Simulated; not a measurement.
Computed with an electronic-structure code on PBE0-D4/def2-TZVP structures; ΔE is electronic, products minus reactants. CCSD(T)/CBS adds triple-zeta CCSD(T) − MP2 to the extrapolated MP2 energy (def2 sets, frozen cores). This one scheme is used for every species. DFT in def2-TZVPP. B3LYP here is the variant with VWN-RPA as its local correlation; programs differ in this. Scalar relativity is left out up to krypton. One conformer a species, not always the lowest.

Reaction (cleavage of the Al–Zn bond): `[OH][Al]([F])[ZnH]` + H–F → `[OH][Al]([F])[F]` + `[ZnH2]`

| level | ΔE (kJ/mol) |
| --- | --- |
| r2SCAN-D4 | -142.4 |
| PBE0-D4 | -121.8 |
| B3LYP-D4 | -136.0 |
| HF/def2-TZVPP | -148.9 |

Problem. What does CCSD(T)/CBS give? (Estimate.)

Solution. Computed: -133.5 kJ/mol. The listed levels differ from it by -8.9, 11.7, -2.5, -15.4 kJ/mol.

Problem. What do rigid-rotor, harmonic-oscillator terms from PBE0-D4/def2-TZVP frequencies (298.15 K, 1 bar) make of the CCSD(T)/CBS value? (An estimate is asked.)

Solution. The program gave: ΔZPE = -4.5 kJ/mol, ΔH = -141.0 kJ/mol, ΔS = -13 J/(mol·K), ΔG = -137.1 kJ/mol.

Largest T1 diagnostic among the species: 0.016.

In def2-TZVPP, CCSD(T) changes the Hartree–Fock value by +11.2 kJ/mol (the triples alone add +2.1 kJ/mol) and MP2 by +4.3 kJ/mol. At CCSD(T), def2-SVP lies −6.3 kJ/mol from the extrapolated value and def2-TZVPP −4.2 kJ/mol.

Wall-clock times of runs on species here (2 to 6 atoms): CCSD(T)/def2-SVP single point (2 runs), 0.15 to 1.2 s each; PBE0-D4/def2-TZVP vibrational analysis (4 runs), 1.2 s to 1.8 min each. They ran on 2 threads of AMD EPYC 7R13 or Arm Neoverse V1 (where recorded). Some hosts were shared, so the times are rough. The program was a development build.
